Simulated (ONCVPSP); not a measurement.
# PBE ONCV dataset for gallium, scalar-relativistic all-electron reference.

ONCVPSP 4.0.1 input, shortened (lines: element, Z, core and valence counts, functional; n l f; lmax; l rc ep ncon nbas qcut; lloc lpopt rc5 dvloc0; l nproj debl; icmod fcfact rcfact), PBE, scalar-relativistic:

```
  Ga 31.00    5    3        4      upf
    1    0    2.00
    2    0    2.00
    2    1    6.00
    3    0    2.00
    3    1    6.00
    3    2   10.00
    4    0    1.50
    4    1    1.50
    2
    0    1.85    0.00    4    8    3.30
    1    2.25    0.00    4    8    4.40
    2    0.95    0.00    4    8   13.00
    4    5    0.60    4.00
    0    2    1.40
    1    2    3.80
    2    1    3.40
    3    5.25    1.45
```

All-electron outer shells of the reference configuration (PBE, scalar-relativistic, ld1.x):

```csv
shell,level (eV),outermost node (bohr),outermost maximum (bohr)
3s,-149.12,0.27,0.56
3p,-99.85,0.24,0.56
3d,-20.12,–,0.53
4s,-9.52,0.81,1.87
4p,-2.98,0.87,2.50
```

Estimate the cutoffs (Ha) at which the residual kinetic energy of the hardest occupied pseudo-wave falls to 1 and 0.1 mHa per electron.

107 Ha and 255 Ha.

What does a ghost test show?

Ghosts flagged at negative energy: s at -289.5 eV; GHOST(+) flagged for p at 23.2 eV. A true bound ghost makes a file unfit for plane-wave use.

Which valence shell sets the plane-wave cutoff?

3d: 107 Ha for 1 mHa per electron, against 13 Ha for 4s.

Its largest configuration-test error is +7.1 meV (3d10 4s1 4p0). 1 of 4 tests not solved or not reliable.

Timing: the ONCVPSP run behind this needed 2.9 s of wall time on one thread (processor not recorded).
